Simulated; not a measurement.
All-electron atom: In I in [Kr] 4d10 5s1 5p2 (not the ground configuration). All-electron calculation, non-relativistic Kohn-Sham, PBE, spin-polarised, spherical densities, point nucleus; open shells are filled with parallel spins first (spin-orbit coupling, left out, can overturn this in heavy ions); relativity is left out, which matters for an element this heavy. Program: a radial shooting solver on a logarithmic mesh with Libxc functionals.

Radial electron density D(r) = 4 pi r^2 rho(r):

r (bohr)  D(r) (e/bohr)  spin D(r)
0.003345          8.378    0.00126
0.003894          10.76    0.00162
0.004497          13.53    0.00203
0.005235          17.06    0.00255
0.006046          21.02    0.00313
0.007038          25.86    0.00383
0.008194          31.31    0.00460
0.009463          36.92    0.00536
0.01102           43.05    0.00616
0.01272           48.73    0.00685
0.01481           54.10    0.00742
0.0171            58.11    0.00775
0.01991           60.73    0.00784
0.023             61.38    0.00773
0.02677           60.21    0.00760
0.03092           57.83    0.00781
0.03599           55.06    0.00894
0.04157           53.53     0.0114
0.04839           54.44     0.0158
0.05634           58.68     0.0218
0.06506           65.25     0.0274
0.07574           72.89     0.0306
0.08748           78.04     0.0281
0.1018            78.64     0.0175
0.1176            73.94    0.00186
0.1369            65.49    -0.0134
0.1581            58.19    -0.0169
0.1841            55.33   -0.00116
0.2126            58.06     0.0286
0.2475            63.20     0.0579
0.2881            64.48     0.0622
0.3327            58.24     0.0376
0.3874            44.87    0.00476
0.4474            31.09    0.00413
0.5208            21.41     0.0536
0.6015            18.86      0.119
0.7002            20.56      0.140
0.8087            22.08     0.0812
0.9414            20.73    -0.0230
1.087             16.79    -0.0635
1.266             11.67     0.0440
1.462             7.494      0.294
1.702             4.489      0.635
1.981             2.787      0.941
2.288             1.947       1.11
2.663             1.454       1.13
3.076             1.116       1.00
3.581            0.7968      0.766
4.136            0.5254      0.518
4.814            0.2995      0.298
5.56             0.1556      0.155
6.473           0.06791     0.0679
7.475           0.02662     0.0266
8.703          0.008125    0.00812
10.05          0.002105    0.00210
11.7          0.0003847   0.000385

D(r) has 4 maxima, at r = 0.0226, 0.0963, 0.275, 0.822 bohr, and minima at 0.0429, 0.183, 0.597 bohr, inside which lie 2.02, 11.30, 28.94 electrons.

Time and hardware: the calculation behind this needed 0.39 s (wall time) on one thread (processor not recorded).
